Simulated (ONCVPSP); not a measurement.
**Building the ONCV potential for Ba (Z = 56) (BLYP, fully relativistic).**

```json
{
  "Element": "Ba",
  "Generator": "ONCVPSP 4.0.1",
  "Type": "optimised norm-conserving Vanderbilt (ONCV)",
  "Functional": "BLYP",
  "Relativity": "fully relativistic",
  "Frozen core": "[Kr] 4d10 5s2",
  "Valence charge": "8",
  "Reference configuration": "5p6 5d0.5 6s1.5",
  "Partial waves": "6s: rc 4.00 bohr, ncon 4, nbas 8, qcut 1.6 1/bohr, 1 projector; 5p: rc 2.90 bohr, ncon 4, nbas 9, qcut 5.1 1/bohr, 1 projector; 5d: rc 2.90 bohr, ncon 4, nbas 9, qcut 3.6 1/bohr, local",
  "Local potential": "the d channel",
  "Core correction": "none"
}
```

Open shells are filled in proportion to 2j + 1.

All-electron outer shells of the reference configuration (BLYP, scalar-relativistic, ld1.x):

```tsv
shell	level (eV)	outermost node (bohr)	outermost maximum (bohr)
5s	-32.76	0.80	1.47
5p	-17.84	0.86	1.67
6s	-2.86	1.97	4.10
5d	-1.49	1.00	2.58
```

What the tests gave:

```json
{"Cutoffs needed": "4.7 Ha and 8.0 Ha (the cutoffs (Ha) at which the residual kinetic energy of the hardest occupied pseudo-wave falls to 1 and 0.1 mHa per electron)", "Ghost test": "ghosts flagged at negative energy: s at -17.9 eV; no localised positive-energy state flagged; a true bound ghost makes a file unfit for plane-wave use", "Configuration tests": "2 of 4 tests not solved or not reliable"}
```

Generation and tests took about 7.2 s on one core of a shared server CPU.
